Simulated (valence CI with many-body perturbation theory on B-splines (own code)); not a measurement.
**Cn⁷¹⁺ in brief**

Level of theory: configuration interaction combined with many-body perturbation theory (CI+MBPT): five valence electrons over a frozen Dirac-Fock core [Kr], a basis of 7 s, 7 p, 8 d, 6 f, 4 g, 1 h functions for each j, with the one-electron correlation potential Σ1, the two-electron term Σ2, the three-electron term Σ3, Breit, model QED; selected CI, second order for the rest (own B-spline code, finite nucleus).

The last digits are not significant, and no measured levels were compared; by estimate large intervals hold to a few tenths of a per cent, small ones and those within an open d or f shell to about a per cent. The list stops below the first excitations out of the core. Only levels of the ground parity were solved; by the run's estimate the other parity begins above the list, which can be wrong where configurations are misplaced. The start configuration was taken from a lighter ion of the sequence.

Levels are named by their leading jj configuration (3d3/2^4 stands for four electrons in 3d with j = 3/2), which in mixed levels can hold well under half, so a name can repeat and another be missing.

Rates and lifetimes use the calculated energies. Strong lines usually hold to 10 to 20 %, long lifetimes can be off by a factor of two.

Q: What is the ground level?

A: (4d3/2^4 4d5/2) J=5/2, composition 29 % 4d5 2D + 21 % 4d5 2F + 21 % 4d5 4P, g = 1.210.

Q: What is the ionisation energy?

A: 5328.6 eV.

Q: How well does LS coupling describe the low levels?

A: Among the lowest 10 levels the leading LS term, summed over configurations, holds 40 % on average. For single configurations the figures are 40 % in LS and 99 % in jj coupling. Terms mix most in the J = 5/2 level at 1188300 cm⁻¹, where the leading one holds 27 %.

The run behind this took 2.3 min of wall time on one thread of Arm Neoverse V1. The host was shared with other jobs, which can slow a run.
